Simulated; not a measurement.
Reactions of Ga₂H₄O (`[OH][GaH][GaH2]`).

Gas-phase electronic energies from the program, PBE0-D4/def2-TZVP geometries. CBS: MP2 limit from def2 TZ/QZ plus the TZ coupled-cluster correction, frozen cores. This one scheme is used for every species. Functionals use def2-TZVPP. B3LYP here is the variant with VWN-RPA as its local correlation; programs differ in this. def2 core potentials past Kr. For Ga, In, Se outer-core shells are correlated without core-valence functions, which leaves a few kJ/mol of doubt a bond. Scalar relativity is left out up to krypton. One conformer a species, not always the lowest.

```json
{"reaction": "`[OH][GaH][GaH2]` + H₂ → `[OH][GaH2]` + `[GaH3]`", "PBE-D4 (kcal/mol)": "7.9", "CCSD/CBS(def2) (kcal/mol)": "5.8", "HF/CBS(def2) (kcal/mol)": "-0.7", "B3LYP-D4 (kcal/mol)": "6.4"}
{"reaction": "`[OH][GaH][GaH2]` + H₂O → `[OH][GaH2]` + `[OH][GaH2]`", "PBE-D4 (kcal/mol)": "-5.1", "CCSD/CBS(def2) (kcal/mol)": "-5.9", "HF/CBS(def2) (kcal/mol)": "-9.5", "B3LYP-D4 (kcal/mol)": "-6.4"}
{"reaction": "`[OH][GaH][GaH2]` + `[NH2][InH2]` → `[OH][GaH][NH][InH2]` + `[GaH3]`", "PBE-D4 (kcal/mol)": "0.1", "CCSD/CBS(def2) (kcal/mol)": "-3.7", "HF/CBS(def2) (kcal/mol)": "-4.6", "B3LYP-D4 (kcal/mol)": "-1.6"}
{"reaction": "`[OH][GaH][GaH2]` + `CBC=[Se]` → `[GaH2][GaH2]` + `CB(O)C=[Se]`", "PBE-D4 (kcal/mol)": "-16.0", "CCSD/CBS(def2) (kcal/mol)": "-17.6", "HF/CBS(def2) (kcal/mol)": "-19.2", "B3LYP-D4 (kcal/mol)": "-17.1"}
{"reaction": "`[OH][GaH][GaH2]` + `[CH3][AlH][Cl]` → `[CH3][Al]([Cl])[GaH2]` + `[OH][GaH2]`", "PBE-D4 (kcal/mol)": "2.9", "CCSD/CBS(def2) (kcal/mol)": "4.1", "HF/CBS(def2) (kcal/mol)": "4.1", "B3LYP-D4 (kcal/mol)": "4.2"}
```

(1) Give the CCSD(T)/CBS values in the same order. (An estimate is asked.)

Largest T1 diagnostic: 0.018, for `CBC=[Se]`.

## Answers

(1) The program gave: 6.7, -6.1, -4.1, -17.0, 4.0 kcal/mol.

Wall times of runs on species here (2 to 10 atoms): PBE-D4/def2-TZVPP single point (12 runs), 0.1 to 3.7 s each on 2 to 4 threads; PBE0-D4/def2-TZVP vibrational analysis (11 runs), 0.15 s to 3.2 min each on 2 to 4 threads, plus one NVIDIA H100 GPU for one of the runs. They ran on various AMD EPYC, Arm Neoverse and Intel Xeon processors (where recorded). Some hosts and some GPUs were shared, and the program was a development build.
